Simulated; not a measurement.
A set of 12 reactions (ligand exchange), with CCSD(T)/CBS values in kJ/mol:

```tsv
reaction	ΔE
`CS[SiH2][GeH3]` + `[CH3][Al]([OH])[F]` → `[CH3][Al]([F])[O][GeH3]` + `CS[SiH3]`	-13.6
`CC[SiH]([AlH2])S` + `N[SiH2]S` → `N[SiH2][S][AlH2]` + `CC[SiH2]S`	-120.8
`C[O][GeH]([F])[SH]` + HCl → `[F][GeH]([SH])[Cl]` + CH₃OH	-28.3
`C=C(C)[SiH2][SiH3]` + `O[SiH3]` → `[SiH3]O[SiH2][SiH3]` + `C=CC`	-99.2
`C[SiH2]B(F)Cl` + NH₃ → `NB(F)Cl` + `C[SiH3]`	-136.2
`[F][Ge]([F])([F])[SeH]` + NH₃ → `[NH2][Ge]([F])([F])[F]` + H₂Se	31.9
`CO[SiH2]O[SiH](O)F` + CH₃NH₂ → `CN[SiH2]OC` + `O[SiH](O)F`	65.3
`NB([SeH])CO` + H–F → `NB(F)[SeH]` + CH₃OH	-117.4
`OCOB[SiH3]` + `CN[SiH2]O` → `CN([SiH3])[SiH2]O` + `BOCO`	-76.0
`[SH][Ge]([SH])([Cl])[Cl]` + H–F → `[F][Ge]([SH])([Cl])[Cl]` + H₂S	-5.2
`[AlH2][SiH2]C[SiH3]` + H–F → `F[SiH2]C[SiH3]` + `[AlH3]`	-122.4
`[TeH]B1N[SiH2]1` + HCl → `ClB1N[SiH2]1` + H₂Te	-18.4
```

Program: an electronic-structure code. Geometries: PBE0-D4/def2-TZVP. ΔE: electronic, gas phase. CCSD(T)/CBS adds triple-zeta CCSD(T) − MP2 to the extrapolated MP2 energy (def2 sets, frozen cores). This one scheme is used for every species. DFT in def2-TZVPP. def2 core potentials past Kr. For Ge, Se, Te outer-core shells are correlated without core-valence functions, which leaves a few kJ/mol of doubt a bond. Scalar relativity is left out up to krypton. One conformer a species, not always the lowest. Close contacts that the SMILES don't draw, and that count in the energies: S···Al 2.51 Å in `CC[SiH]([AlH2])S`.

Task: Give the mean, mean absolute and largest difference (level minus CCSD(T)/CBS, kJ/mol) for: r2SCAN-D4, PBE0-D4, ωB97X-V, ωB97M-V, B2PLYP, PBE, r2SCAN, PBE0, MP2/def2-TZVPP, SCS-MP2/def2-TZVPP, CCSD/def2-TZVPP, HF/CBS(def2), MP2/CBS(def2), CCSD/CBS(def2). (Estimate.)

Result: The calculation gave: 
```tsv
level	mean	mean absolute	largest
r2SCAN-D4	-0.7	5.6	-11.3
PBE0-D4	4.6	8.3	21.7
ωB97X-V	-4.0	5.2	-13.7
ωB97M-V	-4.2	4.7	-11.8
B2PLYP	-6.9	6.9	-17.6
PBE	5.5	12.1	22.7
r2SCAN	-1.6	5.9	-13.1
PBE0	1.9	8.5	15.0
MP2/def2-TZVPP	-2.8	4.3	-9.4
SCS-MP2/def2-TZVPP	-7.0	7.5	-18.1
CCSD/def2-TZVPP	-4.8	5.3	-10.2
HF/CBS(def2)	-23.6	25.6	-58.6
MP2/CBS(def2)	-1.0	4.8	-9.9
CCSD/CBS(def2)	-3.0	3.2	-7.8
```

The largest T1 diagnostic in the set is 0.014, for `OCOB[SiH3]` (customary mark 0.02).

CCSD(T)/CBS is a level of theory with its own doubt, and the functionals carry their triple-zeta basis error, so these figures describe this set and don't rank the functionals.

Wall times of runs on species here (2 to 15 atoms): PBE0-D4/def2-TZVPP single point (43 runs), 0.15 to 10 s each on 2 to 4 threads, plus one NVIDIA H100 GPU for 3 of the runs; B97M-V/def2-TZVPP single point (33 runs), 0.45 to 15 s each on 2 to 4 threads; PBE0-D4/def2-TZVP relaxation (43 runs), 0.6 s to 3.4 min each on 2 to 4 threads, plus one NVIDIA H100 GPU for 4 of the runs; PBE0-D4/def2-TZVP vibrational analysis (33 runs), 1.2 s to 4.9 min each on 2 to 4 threads. They ran on various AMD EPYC, Arm Neoverse and Intel Xeon processors (where recorded). Some hosts and some GPUs were shared with other jobs. The program was a development build.
